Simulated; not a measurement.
The numbers below are computed, except where a source is named.
Mt, configuration [Rn] 5f14 6d7 7s2 (a chosen configuration; the ground configuration is not known).

Level of theory: scalar-relativistic Kohn-Sham, PBE, spin-unpolarised, spherical densities, point nucleus; hard spherical wall at 10 bohr (a radial shooting solver on a logarithmic mesh with Libxc functionals).

Energy parts (eV):
| part | energy |
|---|---|
| total | -1189199.49 |
| kinetic | 1561069.32 |
| electron-nucleus | -3159308.47 |
| Hartree | 426706.74 |
| exchange-correlation | -17667.08 |

Orbitals (lengths in bohr, moments of r in powers of bohr; <r^-3> diverges for s and p1/2; r(max) is where P^2 peaks; r(90%) holds 90 % of the orbital's charge):
| orbital | occ. | eigenvalue (eV) | <r^-3> | <r^2> | r(90%) | r(max) |
|---|---|---|---|---|---|---|
| 1s | 2 | -179639.9 | - | 0.0001529 | 0.0195 | 0.005604 |
| 2s | 2 | -36086.50 | - | 0.002235 | 0.0681 | 0.03596 |
| 2p | 6 | -27448.05 | 102100 | 0.002286 | 0.0709 | 0.03306 |
| 3s | 2 | -9586.968 | - | 0.01452 | 0.166 | 0.1038 |
| 3p | 6 | -7277.473 | 26560 | 0.01721 | 0.182 | 0.1119 |
| 3d | 10 | -5830.517 | 2419 | 0.01464 | 0.173 | 0.09255 |
| 4s | 2 | -2690.234 | - | 0.06509 | 0.343 | 0.2302 |
| 4p | 6 | -1944.089 | 7613 | 0.08173 | 0.386 | 0.2564 |
| 4d | 10 | -1393.025 | 651.2 | 0.08814 | 0.408 | 0.2591 |
| 4f | 14 | -869.5838 | 152.5 | 0.08041 | 0.402 | 0.2189 |
| 5s | 2 | -673.9712 | - | 0.2544 | 0.671 | 0.4610 |
| 5p | 6 | -428.6617 | 2120 | 0.3406 | 0.780 | 0.5266 |
| 5d | 10 | -231.0601 | 158.0 | 0.4427 | 0.902 | 0.5808 |
| 6s | 2 | -113.1052 | - | 1.104 | 1.40 | 0.9279 |
| 6p | 6 | -50.5232 | 387.3 | 1.780 | 1.80 | 1.134 |
| 5f | 14 | -49.8788 | 25.26 | 0.7048 | 1.18 | 0.6542 |
| 7s | 2 | -8.1866 | - | 8.141 | 3.95 | 2.261 |
| 6d | 7 | -5.8413 | 13.77 | 4.694 | 3.09 | 1.536 |
| 7p | 0 | -0.8806 | 19.55 | 21.42 | 6.51 | 3.612 |
| 7d | 0 | 2.9844 | 1.090 | 39.56 | 8.03 | 6.256 |
| 6f | 0 | 5.0095 | 0.01687 | 42.79 | 8.21 | 6.634 |

The highest occupied level is 6d at -5.841 eV. Summed over all electrons, <r^2> = 81.80 bohr^2, which gives a Langevin (diamagnetic) susceptibility term of -64.8 x 10^-6 cm^3/mol.

The run behind this took 0.24 s of wall time on one thread (processor not recorded).
